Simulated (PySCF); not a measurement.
Si(H)(Me) (CH₄Si), SMILES C[SiH] (connectivity only; charge and spin as stated), neutral, multiplicity 1. Atoms are numbered in the order given.

```xyz
6

Si     0.1146    -0.7516     0.0000
H     -1.3989    -0.9633     0.0000
C     -0.0036     1.1461     0.0000
H      0.9662     1.6434     0.0000
H     -0.5749     1.4826     0.8738
H     -0.5749     1.4826    -0.8738
```

The structure is a stationary point at B3LYP-D3(BJ)/def2-TZVP.

Method: PBE0/def2-TZVPD run with PySCF.

Mulliken values depend strongly on the basis, most of all with diffuse functions as here. ESP charges are fitted to the potential on shells at 1.4 to 2.0 van der Waals radii. Atomic charges (e):

```tsv
atom	IAO	meta-Löwdin	Mulliken	ESP fit
Si1	0.39	0.31	0.03	-0.08
H2	-0.14	-0.11	-0.01	-0.04
C3	-0.73	-0.59	-0.66	0.08
H4	0.16	0.13	0.24	-0.02
H5	0.17	0.14	0.20	0.02
H6	0.17	0.14	0.20	0.02
```
